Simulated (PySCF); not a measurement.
# Atomic charges by several schemes

Species: diacetone alcohol, C₆H₁₂O₂.
Structure used (PBE0-D3(BJ)/def2-SVP), in Å, numbered top down from 1:
```
atom  x, y, z in Å
C1     3.0774    0.7436   -0.1286
C2     1.7150    0.1090   -0.1054
O3     1.3613   -0.6510   -0.9847
C4     0.8204    0.4462    1.0659
C5    -0.6885    0.2966    0.7938
C6    -1.4605    0.5183    2.0857
C7    -1.1403    1.2978   -0.2728
O8    -0.9697   -1.0198    0.3838
H9     3.5742    0.6428    0.8487
H10    3.6907    0.2959   -0.9201
H11    2.9664    1.8240   -0.3184
H12    1.1027   -0.2578    1.8711
H13    1.0628    1.4533    1.4426
H14   -1.1430   -0.2094    2.8470
H15   -1.3098    1.5351    2.4782
H16   -2.5342    0.3682    1.9008
H17   -0.9686    2.3387    0.0438
H18   -2.2148    1.1641   -0.4643
H19   -0.6076    1.1299   -1.2211
H20   -0.3601   -1.2017   -0.3498
```

Density: PBE0/pcSseg-1 (PySCF); schemes: Mulliken, IAO, Hirshfeld and ESP-fitted. The structure is a single PBE0-D3(BJ)/def2-SVP conformer in the gas phase; no vibrational or solvent corrections.

Problem. Which atoms carry the highest charge in the Mulliken, IAO, Hirshfeld and ESP-fitted schemes?

Solution. The schemes don't all agree: Mulliken H20 (+0.238); IAO C2 (+0.401); Hirshfeld C2 (+0.185); ESP-fitted C5 (+0.879).

Problem. For which atoms does the sign change between the 4 schemes (beyond +0.03 e in one, beyond −0.03 e in another)?

Solution. C5.

Problem. Tabulate the Mulliken, IAO, Hirshfeld and ESP-fitted charges.

Solution. In e:

```json
{"atom": "C1", "environment": "methyl carbon next to a carbonyl", "Mulliken": "-0.258", "IAO": "-0.465", "Hirshfeld": "-0.118", "ESP-fitted": "-0.617"}
{"atom": "C2", "environment": "ketone carbonyl carbon", "Mulliken": "+0.168", "IAO": "+0.401", "Hirshfeld": "+0.185", "ESP-fitted": "+0.820"}
{"atom": "O3", "environment": "ketone oxygen", "Mulliken": "-0.397", "IAO": "-0.414", "Hirshfeld": "-0.202", "ESP-fitted": "-0.561"}
{"atom": "C4", "environment": "sp3 carbon next to a carbonyl", "Mulliken": "-0.176", "IAO": "-0.331", "Hirshfeld": "-0.083", "ESP-fitted": "-0.708"}
{"atom": "C5", "environment": "carbinol carbon (C–OH)", "Mulliken": "-0.218", "IAO": "+0.251", "Hirshfeld": "+0.088", "ESP-fitted": "+0.879"}
{"atom": "C6", "environment": "methyl carbon", "Mulliken": "-0.161", "IAO": "-0.412", "Hirshfeld": "-0.123", "ESP-fitted": "-0.567"}
{"atom": "C7", "environment": "methyl carbon", "Mulliken": "-0.177", "IAO": "-0.431", "Hirshfeld": "-0.132", "ESP-fitted": "-0.695"}
{"atom": "O8", "environment": "alcohol oxygen", "Mulliken": "-0.425", "IAO": "-0.570", "Hirshfeld": "-0.232", "ESP-fitted": "-0.731"}
{"atom": "H9", "environment": "methyl hydrogen", "Mulliken": "+0.140", "IAO": "+0.159", "Hirshfeld": "+0.057", "ESP-fitted": "+0.167"}
{"atom": "H10", "environment": "methyl hydrogen", "Mulliken": "+0.146", "IAO": "+0.167", "Hirshfeld": "+0.054", "ESP-fitted": "+0.170"}
{"atom": "H11", "environment": "methyl hydrogen", "Mulliken": "+0.147", "IAO": "+0.165", "Hirshfeld": "+0.059", "ESP-fitted": "+0.168"}
{"atom": "H12", "environment": "methylene hydrogen", "Mulliken": "+0.161", "IAO": "+0.164", "Hirshfeld": "+0.053", "ESP-fitted": "+0.169"}
{"atom": "H13", "environment": "methylene hydrogen", "Mulliken": "+0.126", "IAO": "+0.140", "Hirshfeld": "+0.045", "ESP-fitted": "+0.162"}
{"atom": "H14", "environment": "methyl hydrogen", "Mulliken": "+0.116", "IAO": "+0.140", "Hirshfeld": "+0.039", "ESP-fitted": "+0.145"}
{"atom": "H15", "environment": "methyl hydrogen", "Mulliken": "+0.102", "IAO": "+0.131", "Hirshfeld": "+0.039", "ESP-fitted": "+0.123"}
{"atom": "H16", "environment": "methyl hydrogen", "Mulliken": "+0.126", "IAO": "+0.147", "Hirshfeld": "+0.044", "ESP-fitted": "+0.157"}
{"atom": "H17", "environment": "methyl hydrogen", "Mulliken": "+0.099", "IAO": "+0.128", "Hirshfeld": "+0.036", "ESP-fitted": "+0.155"}
{"atom": "H18", "environment": "methyl hydrogen", "Mulliken": "+0.124", "IAO": "+0.146", "Hirshfeld": "+0.042", "ESP-fitted": "+0.167"}
{"atom": "H19", "environment": "methyl hydrogen", "Mulliken": "+0.118", "IAO": "+0.138", "Hirshfeld": "+0.031", "ESP-fitted": "+0.163"}
{"atom": "H20", "environment": "hydroxyl hydrogen", "Mulliken": "+0.238", "IAO": "+0.345", "Hirshfeld": "+0.118", "ESP-fitted": "+0.434"}
```

Mean size of the charges over all atoms: ESP-fitted 0.388 e, IAO 0.262 e, Mulliken 0.181 e, Hirshfeld 0.089 e. Each set sums to the total charge, 0, to within 0.001 e. The Mulliken scheme counts on each atom the diagonal of the density matrix times the overlap matrix over that atom's basis functions. The ESP scheme is a least-squares fit of atom-centred charges to the potential on four shells outside the van der Waals surface, with the total charge fixed.

Problem. How many electrons does the Hirshfeld scheme count on C4?

Solution. Z − q = 6 − (-0.083) = 6.083.

Problem. Sum the charges by element.

Solution. 
```tsv
element	atoms	Mulliken	IAO	Hirshfeld	ESP-fitted
C	6	-0.822	-0.986	-0.182	-0.887
O	2	-0.822	-0.984	-0.434	-1.293
H	12	+1.644	+1.971	+0.616	+2.180
```

Problem. How closely do the schemes follow one another over all atoms?

Solution. Correlation coefficient and root-mean-square difference: IAO with Hirshfeld 0.98, 0.194 e; IAO with ESP-fitted 0.95, 0.211 e; Hirshfeld with ESP-fitted 0.93, 0.374 e; Mulliken with Hirshfeld 0.87, 0.121 e; Mulliken with IAO 0.87, 0.159 e; Mulliken with ESP-fitted 0.69, 0.363 e.

The run behind these numbers computed NMR shieldings as well. Hardware: one thread, Arm Neoverse V2, no GPU (shared host). Cost: 28 s.
